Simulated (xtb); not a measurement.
F5Si2, charge +1, singlet, at a GFN2-xTB geometry (a state made from the parent by changing its charge); GFN2-xTB (xtb).

Input for xtb:
```
$ xtb mol.xyz --gfn 2 --chrg 1 --opt --json

# file mol.xyz
7

F      2.04944693    -1.47235816     0.08534643
Si     1.23879677    -0.14197711     0.01205222
F      2.31472803     0.98550647    -0.04243989
Si    -1.08574000     0.11710819    -0.00831115
F     -1.60082631    -0.31880418     1.39506851
F     -1.37063872     1.62311147    -0.28422639
F     -1.63079822    -0.77877064    -1.15956810
```

What does xtb print? Leave out banner, timings and long lists.


```
   ID    Z sym.   atoms
    1    9 F      1, 3, 5-7
    2   14 Si     2, 4

           -------------------------------------------------
          |                Calculation Setup                |
           -------------------------------------------------

           -------------------------------------------------
          |                 G F N 2 - x T B                 |
           -------------------------------------------------

          ...................................................
          :                      SETUP                      :
          :.................................................:
          :  # basis functions                  40          :
          :  # atomic orbitals                  38          :
          :  # shells                           16          :
          :  # electrons                        42          :
          :  max. iterations                   250          :
          :  Hamiltonian                  GFN2-xTB          :
          :  restarted?                      false          :
          :  GBSA solvation                  false          :
          :  PC potential                    false          :
          :  electronic temp.          300.0000000     K    :
          :  accuracy                    1.0000000          :
          :  -> integral cutoff          0.2500000E+02      :
          :  -> integral neglect         0.1000000E-07      :
          :  -> SCF convergence          0.1000000E-05 Eh   :
          :  -> wf. convergence          0.1000000E-03 e    :
          :  Broyden damping             0.4000000          :
          :  net charge                          1          :
          :  unpaired electrons                  0          :
          ...................................................

 iter      E             dE          RMSdq      gap      omega  full diag
   1    -26.9271839 -0.269272E+02  0.119E+01    5.33       0.0  T
   2    -27.0028437 -0.756598E-01  0.895E+00    4.52       1.0  T
   3    -27.0120099 -0.916616E-02  0.361E+00    4.32       1.0  T
   4    -27.0123184 -0.308581E-03  0.170E+00    3.95       1.0  T
   5    -27.0077230  0.459549E-02  0.131E+00    4.41       1.0  T
   6    -27.0143544 -0.663148E-02  0.595E-01    4.30       1.0  T
   7    -27.0152335 -0.879077E-03  0.371E-01    4.13       1.0  T
   8    -27.0156659 -0.432329E-03  0.655E-02    4.22       1.0  T
   9    -27.0156709 -0.505845E-05  0.296E-02    4.20       1.3  T
[...]
         :: total energy             -26.919084413507 Eh    ::
 * total energy  :   -26.9190844 Eh     change       -0.7217906E-09 Eh
   *** GEOMETRY OPTIMIZATION CONVERGED AFTER 1 ITERATIONS ***
         :: total energy             -26.919084414229 Eh    ::
[...]
             Fermi-level           -0.6447129 Eh          -17.5435 eV

     #   Z          covCN         q      C6AA      α(0)
     1   9 F        0.705    -0.041     9.724     3.682
     2  14 Si       2.344     0.761   165.830    27.918
     3   9 F        0.705    -0.041     9.728     3.683
     4  14 Si       3.050     0.684   156.333    27.138
     5   9 F        0.705    -0.121    10.458     3.819
     6   9 F        0.705    -0.121    10.465     3.820
     7   9 F        0.705    -0.121    10.461     3.819

 Mol. C6AA /au·bohr⁶  :       1590.790591
 Mol. C8AA /au·bohr⁸  :      74650.946196
 Mol. α(0) /au        :         73.878742

Wiberg/Mayer (AO) data.
largest (>0.10) Wiberg bond orders for each atom

 ---------------------------------------------------------------------------
     #   Z sym  total        # sym  WBO       # sym  WBO       # sym  WBO
 ---------------------------------------------------------------------------
     1   9 F    1.533 --     2 Si   1.429
     2  14 Si   3.603 --     3 F    1.429     1 F    1.429     4 Si   0.655
     3   9 F    1.533 --     2 Si   1.429
     4  14 Si   4.558 --     5 F    1.276     7 F    1.274     6 F    1.269
                             2 Si   0.655
     5   9 F    1.404 --     4 Si   1.276
     6   9 F    1.403 --     4 Si   1.269
     7   9 F    1.404 --     4 Si   1.274
 ---------------------------------------------------------------------------

Topologies differ in total number of bonds
Writing topology from bond orders to xtbtopo.mol

molecular dipole:
                 x           y           z       tot (Debye)
 q only:        1.093      -0.138       0.015
   full:        0.898      -0.130       0.019       2.307
molecular quadrupole (traceless):
                xx          xy          yy          xz          yz          zz
 q only:        4.221      -0.734      -2.382       0.042       0.028      -1.840
  q+dip:        2.987      -0.562      -2.352       0.005       0.093      -0.636
   full:        2.597      -0.645      -3.823      -0.016       0.272       1.226

optimized geometry written to: xtbopt.xyz

           -------------------------------------------------
          | TOTAL ENERGY              -26.919084414229 Eh   |
          | GRADIENT NORM               0.000097179503 Eh/α |
          | HOMO-LUMO GAP               4.208403758078 eV   |
           -------------------------------------------------

normal termination of xtb
```
